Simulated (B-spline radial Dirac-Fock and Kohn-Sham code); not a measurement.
# Fm⁷⁺: non-radiative channels of the 4p3/2 vacancy

System: Fm⁷⁺, [Rn] 5f7.

Level of theory: independent-particle radiative and Coulomb Auger rates from relativistic LDA hole-state orbitals, with Dirac-Fock energies; an atomic code on a B-spline grid. Kinetic energies are configuration averages from the vacuum level; the two-hole energies are estimated from single-hole states.

| transition | kinetic energy (eV) | width (meV) | share (%) |
| --- | --- | --- | --- |
| N3-N4O4 | 13.47 | 219 | 2.7 |
| N3-N4O5 | 28.20 | 320 | 3.9 |
| N3-N5O4 | 79.44 | 1350 | 16.4 |
| N3-N5O5 | 95.34 | 1610 | 19.6 |
| N3-N6O1 | 180.0 | 117 | 1.4 |
| N3-N5P1 | 189.1 | 291 | 3.5 |
| N3-N7O1 | 198.0 | 275 | 3.3 |
| N3-N5P2 | 221.1 | 285 | 3.5 |
| N3-N5O6 | 237.3 | 130 | 1.6 |
| N3-N5O7 | 240.0 | 163 | 2.0 |
| N3-N5P3 | 244.0 | 266 | 3.2 |
| N3-N7O2 | 283.0 | 198 | 2.4 |
| N3-N6O3 | 364.5 | 557 | 6.8 |
| N3-N7O3 | 382.6 | 675 | 8.2 |
| N3-N7O5 | 526.7 | 116 | 1.4 |
| N3-O3O5 | 830.6 | 134 | 1.6 |

Coster-Kronig rates are the weakest part of this model and often come out 1.5 to 2.5 times too large. The listed channels hold 82 % of the non-radiative rate. Summed by principal shells, of 8.22 eV in all: NNO 74.4 %, NNP 15.7 %, NOO 7.6 %, NOP 1.5 %, NNN 0.8 %.

Values without a named source are computed, but for edge energies of neutral atoms, which are taken from tables.
